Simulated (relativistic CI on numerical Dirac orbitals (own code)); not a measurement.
**Md⁵⁴⁺: q coefficients and field-shift factors**

Calculated at this level of theory: Dirac-Coulomb-Breit CI, separate exchange-only KLI orbitals for each configuration, derivatives by finite differences, unscaled Slater integrals, QED left out (own radial code, finite nucleus).

Configuration list (outside the closed core [Ar] 3d10): 4s²4p⁶4d¹⁰4f, 4s²4p⁶4d⁹4f², 4s²4p⁵4d¹⁰4f², 4s²4p⁶4d¹⁰5s, 4s²4p⁶4d¹⁰5p, 4s4p⁶4d¹⁰4f², 4s²4p⁶4d⁹4f5s, 4s²4p⁶4d¹⁰5d. Levels of other configurations are missing.

With x = (α/α₀)² − 1 an excitation energy changes as ω = ω₀ + qx; K = 2q/ω₀ is the relative enhancement. Terms are leading LS components, so labels can repeat. The field-shift factor is F = δν/δ⟨r²⟩ for the transition from the lowest level.

Lowest level 4s²4p⁶4d¹⁰4f ²F°5/2.

| Level | ω₀ (cm⁻¹) | q (cm⁻¹) | K | F (GHz/fm²) |
| --- | --- | --- | --- | --- |
| 4s²4p⁶4d¹⁰4f ²F°7/2 | 211705 | 198200 | 1.87 | 34.9 |
| 4s²4p⁶4d⁹4f² ⁴F5/2 | 2652489 | 26740 | 0.0202 | 195 |
| 4s²4p⁶4d⁹4f² ⁴F3/2 | 2653494 | 36450 | 0.0275 | 196 |
| 4s²4p⁶4d⁹4f² ⁴G7/2 | 2684545 | 29000 | 0.0216 | 197 |
| 4s²4p⁶4d⁹4f² ²K13/2 | 2702145 | 16920 | 0.0125 | 196 |
| 4s²4p⁶4d⁹4f² ⁴H9/2 | 2720406 | 22500 | 0.0165 | 196 |
| 4s²4p⁶4d⁹4f² ²D5/2 | 2731995 | 31340 | 0.0229 | 199 |
| 4s²4p⁶4d⁹4f² ⁴I11/2 | 2737087 | 19770 | 0.0144 | 197 |
| 4s²4p⁶4d⁹4f² ⁴D3/2 | 2765481 | 37570 | 0.0272 | 200 |
| 4s²4p⁶4d⁹4f² ⁴G7/2 | 2768867 | 27440 | 0.0198 | 200 |
| 4s²4p⁶4d⁹4f² ⁴P1/2 | 2788993 | 38720 | 0.0278 | 198 |
| 4s²4p⁶4d⁹4f² ²H9/2 | 2798817 | 25280 | 0.0181 | 200 |
| 4s²4p⁶4d⁹4f² ⁴F7/2 | 2852281 | 220600 | 0.155 | 229 |

At this charge energies of transitions that change n are usually good to better than 1 %, and those within a shell (Δn = 0) to a few per cent.
